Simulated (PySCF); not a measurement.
C4H5N2O2S (doublet state).
Cartesian coordinates in Å at the GFN2-xTB level; atoms count from 1:
```
atom  x, y, z in Å
C1     2.2312    1.2211    0.3257
O2     2.1309   -0.1954    0.3710
C3     0.9224   -0.6840    0.1855
N4    -0.1630   -0.0426   -0.0299
C5    -1.2136   -0.9397   -0.1698
C6    -2.4832   -0.4606   -0.4102
O7    -2.7418    0.8510   -0.5147
N8    -0.9180   -2.2421   -0.0604
S9     0.6702   -2.4422    0.2214
H10    1.6100    1.6714    1.1026
H11    3.2799    1.4516    0.4951
H12    1.9100    1.5940   -0.6490
H13   -3.3299   -1.1128   -0.5260
H14   -1.9058    1.3298   -0.3934
```

The hyperfine couplings belong to this conformer and change with its torsions.

The species is `COc1nc([CH]O)ns1` [radical].

Level of theory: UKS B3LYP, pcH-1 on C H N O S, non-relativistic, mean-field spin-orbit, GIAO in PySCF 2.14.0. Geometry: GFN2-xTB, one conformer, isolated molecule. Couplings are sensitive to structure, and on GFN2-xTB geometries they can be far from those on DFT ones. Stability of the SCF solution: not tested.

The Mulliken spin populations are largest on C6 (+0.57), N8 (+0.37), C5 (-0.13) and O7 (+0.12). The angles at C6 add up to 360.0°, so it is planar; its axial dipolar tensor and the negative coupling of its proton fit spin in a p orbital normal to that plane.

Q: McConnell's relation a(H) = Q·ρ ties the coupling of a proton on a planar π carbon to the spin population of that carbon. What Q do the computed values give?

A: 
```json
{"H": "H13", "C": "C6", "ρ(C)": "+0.572", "a(H) (G)": "-15.04", "a/ρ (G)": "-26.3"}
```

One proton gives one ratio, Q = -26.3 G, and no test of linearity. In McConnell's picture π spin on carbon polarises the C–H bond and leaves opposite spin at the proton, which makes Q negative, as found here.

Couplings in gauss use g_iso = 2.0043.

Run time: the PySCF run behind this (14 atoms in its input) took 1.7 min on one thread of Arm Neoverse V2, with a peak memory of 0.97 GiB. The host was shared with other jobs, which can slow a run.
